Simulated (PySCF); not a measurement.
# Whose spectrum? (substituted PAH)

All values: TDA PBE0/def2-SVP, gas phase, PySCF SCF with an in-house response code, fitting set def2-universal-JFIT up to Ne and JKFIT beyond, grid level 1 (kernel 0), vertical, one conformer each, geometries GFN2-xTB; core orbitals frozen in the response, virtual orbitals above 1.5 Eh left out. The lowest 6 singlets were sought, and the brightest is taken among them. The runs took 0.5 to 3 CPU minutes each on shared server CPUs.

Spin-orbit coupling is left out, which matters for the heavier atoms here.

One system has its HOMO at -6.28 eV, its LUMO at -1.67 eV and these singlet states:

```json
{"state": "S1", "eV": "3.81", "f": "0.021"}
{"state": "S2", "eV": "4.34", "f": "0.053"}
{"state": "S3", "eV": "4.92", "f": "0.178"}
{"state": "S4", "eV": "4.98", "f": "0.783"}
{"state": "S5", "eV": "5.14", "f": "0.501"}
{"state": "S6", "eV": "5.40", "f": "0.208"}
```

Question: Which is it?
A. C=Cc1cc2ccccc2c2ccccc12 (C16H12)
B. [CH3][Sn]([CH3])([CH3])[c]1cccc2ccc3ccccc3c12 (C17H18Sn)
C. Clc1ccc2c(ccc3ccccc32)c1 (C14H9Cl)
D. C[Si](C)(C)c1ccc2ccc3ccc([Si](C)(C)C)cc3c2c1 (C20H26Si2)
E. CB(C)c1ccc2c(ccc3ccccc32)c1 (C16H15B)

Answer: E.

Question: How do the candidates compare?

Answer: 
| system | HOMO / eV | LUMO / eV | S1 / eV | f(S1) | brightest state sought / eV |
| --- | --- | --- | --- | --- | --- |
| C=Cc1cc2ccccc2c2ccccc12 | -6.10 | -1.34 | 4.04 | 0.002 | 5.38 |
| CB(C)c1ccc2c(ccc3ccccc32)c1 | -6.28 | -1.67 | 3.81 | 0.021 | 4.98 |
| C[Si](C)(C)c1ccc2ccc3ccc([Si](C)(C)C)cc3c2c1 | -6.16 | -1.26 | 4.09 | 0.000 | 5.38 |
| Clc1ccc2c(ccc3ccccc32)c1 | -6.47 | -1.35 | 4.11 | 0.000 | 5.24 |
| [CH3][Sn]([CH3])([CH3])[c]1cccc2ccc3ccccc3c12 | -6.17 | -1.19 | 4.07 | 0.002 | 5.18 |

Hardware for the timed run behind this: one thread of Arm Neoverse V1. The host was shared with other jobs.
